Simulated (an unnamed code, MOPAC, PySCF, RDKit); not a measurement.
Dimer: H2 (SMILES [H][H]) (first 2 atoms) with C3H6O (SMILES CC(C)=O); geometry from B3LYP-D3(BJ)/def2-TZVP, rigid monomers moved along the line of their centres of mass till H2···O6 is 2.33 Å.
(charge 0, multiplicity 1):
```xyz
12

H     -0.348    -0.232    -0.370
H     -0.255    -0.432     0.342
C      0.437    -0.305     4.889
C      0.247    -0.006     3.418
C      0.309     1.449     3.014
O      0.056    -0.886     2.611
H      1.428     0.024     5.211
H     -0.290     0.249     5.486
H      0.329    -1.372     5.070
H      0.211     1.546     1.936
H     -0.493     2.006     3.506
H      1.251     1.895     3.343
```

Interaction energies are E(AB) − E(A) − E(B) at the monomers' geometry in the complex; basis-set methods are counterpoise corrected. Rows marked so take none. RDKit's UFF carries no charges.

Frozen-core correlation. Rows in STO-3G carry no dispersion term and start afresh at each structure. The state that PM3, PM6 reach isn't checked.

Codes used: unnamed code (Gaussian basis) for Hartree–Fock, density functionals and correlated methods; MOPAC for PM3, PM6 (differences of heats of formation); PySCF for STO-3G rows, the dispersion terms; RDKit for the force fields. Each number belongs to the level named beside it.

```json
[
 {"level": "UFF", "interaction energy (kcal/mol)": "1.05"},
 {"level": "PM3", "interaction energy (kcal/mol)": "0.69"},
 {"level": "PM6", "interaction energy (kcal/mol)": "-0.33"},
 {"level": "HF/STO-3G (no counterpoise)", "interaction energy (kcal/mol)": "-0.14"},
 {"level": "HF/aug-cc-pVDZ", "interaction energy (kcal/mol)": "0.58"},
 {"level": "PBE/def2-TZVPPD", "interaction energy (kcal/mol)": "-0.41"},
 {"level": "r2SCAN-D4/def2-TZVPPD", "interaction energy (kcal/mol)": "-0.39"},
 {"level": "SCS-MP2/aug-cc-pVDZ", "interaction energy (kcal/mol)": "___"},
 {"level": "CCSD(T)/aug-cc-pVDZ", "interaction energy (kcal/mol)": "___"}
]
```

Question: Fill in the missing entries.

Answer: 
- SCS-MP2/aug-cc-pVDZ, interaction energy (kcal/mol): 0.08
- CCSD(T)/aug-cc-pVDZ, interaction energy (kcal/mol): -0.21

The unnamed code is a program for electronic structure.
